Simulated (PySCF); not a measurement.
Nuclear quadrupole coupling in `[O]=[Mn](=[O])(=[O])[O-]`

Compound: MnO4 (charge -1 and singlet state).
Atom-mapped SMILES: `[O:1]=[Mn:2](=[O:3])(=[O:4])[O-:5]`

Geometry (PBE0-D3(BJ)/def2-TZVP, Å), atoms numbered from 1 in this order:
```xyz
5
MnO4 angstrom
O      0.3350   -1.1599    0.8674
Mn     0.1702   -0.1131   -0.3097
O     -0.3738    1.2565    0.2702
O     -0.8558   -0.6773   -1.3766
O      1.5747    0.1269   -1.0008
```

Field gradients from the PBE0/pcSseg-2 density (PySCF, non-relativistic), principal values in atomic units, ordered |Vxx| ≤ |Vyy| ≤ |Vzz|:

```
atom      Vxx      Vyy     Vzz
  O1  -0.2883  -0.2909  0.5791
  O3  -0.2881  -0.2902  0.5784
  O4  -0.2887  -0.2916  0.5803
  O5  -0.2872  -0.2914  0.5786
```

Task: Find the asymmetry η = (Vxx − Vyy)/Vzz and the couplings χ = eQV/h (234.96 MHz × Q in barn × V in au), with Q(17O) = −0.0256 b.

Result: 
```tsv
atom	environment	nucleus	η	χzz (MHz)	χxx (MHz)	χyy (MHz)
O1	oxygen bonded to Mn	17O	0.00	-3.483	1.734	1.750
O3	oxygen bonded to Mn	17O	0.00	-3.479	1.733	1.746
O4	oxygen bonded to Mn	17O	0.01	-3.491	1.737	1.754
O5	oxygen bonded to Mn	17O	0.01	-3.480	1.728	1.753
```

The gradient is axial or nearly so (η below 0.05) at O1, O3, O4 and O5. At Mn2 no principal value exceeds 0.01 au. The tensor is traceless: Vxx + Vyy + Vzz = 0.

Task: What is Vzz at O5 in SI units (1 au = 9.71736 × 10²¹ V/m²)?

Result: 0.5786 au = 5.622 × 10²¹ V/m².

Isolated species at its PBE0-D3(BJ)/def2-TZVP geometry, gas phase. The pcSseg-2 basis has no diffuse functions, a weakness for an anion.
The closed-shell solution of the metal species wasn't tested for stability.

The PBE0/pcSseg-2 NMR shielding run behind this (5 atoms in its input) took 50 s (wall time) on one thread of Arm Neoverse N1, with a peak memory of 0.8 GiB. The host was shared with other jobs, which can slow a run.
